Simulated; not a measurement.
C3H10Si2 (`C[SiH]1C[SiH2]C1`) at its PBE0-D4/def2-TZVP geometry, where that method's forces vanish. Charge 0, multiplicity 1.

```xyz
15

C    -0.7392   -0.7636   -1.9995
Si    0.3000    0.1063   -0.7144
C     0.8959   -0.9393    0.7495
Si    0.3865    0.5073    1.8553
C    -0.6056    1.2946    0.4515
H    -0.1484   -1.5107   -2.5357
H    -1.5873   -1.2716   -1.5335
H    -1.1298   -0.0509   -2.7304
H     1.4507    0.7924   -1.3698
H     1.9339   -1.2676    0.7695
H     0.2508   -1.8087    0.9093
H    -0.3819    0.1545    3.0826
H     1.5522    1.3438    2.2527
H    -1.6689    1.0473    0.5283
H    -0.5087    2.3662    0.2847
```

Q: What forces (eV/Å) does B3LYP-D4/def2-TZVPP give on these atoms in the Gaussian-basis code of the program? (An estimate is asked.)

A: Computed: 
```
C1  -0.049 -0.042 -0.069
Si2  0.133  0.064 -0.190
C3   0.029 -0.119  0.018
Si4  0.050  0.075  0.313
C5  -0.100  0.072 -0.008
H6  -0.042  0.027  0.013
H7   0.033  0.018 -0.034
H8   0.007 -0.046  0.023
H9  -0.070 -0.042  0.034
H10 -0.064  0.007  0.001
H11  0.059  0.034 -0.010
H12  0.050  0.024 -0.073
H13 -0.074 -0.052 -0.020
H14  0.055  0.040 -0.010
H15 -0.018 -0.061  0.010
```

B3LYP here is the variant with VWN-RPA as its local correlation; programs differ in this.

Wall-clock times of runs on this molecule (15 atoms): PBE0-D4/def2-TZVPP single point, 3.7 s; B3LYP-D4/def2-TZVPP single point, 6.5 s; PBE0-D4/def2-TZVP relaxation, 37 s. They ran on 4 threads of AMD EPYC 7B13. The hosts were shared, and the program was a development build.
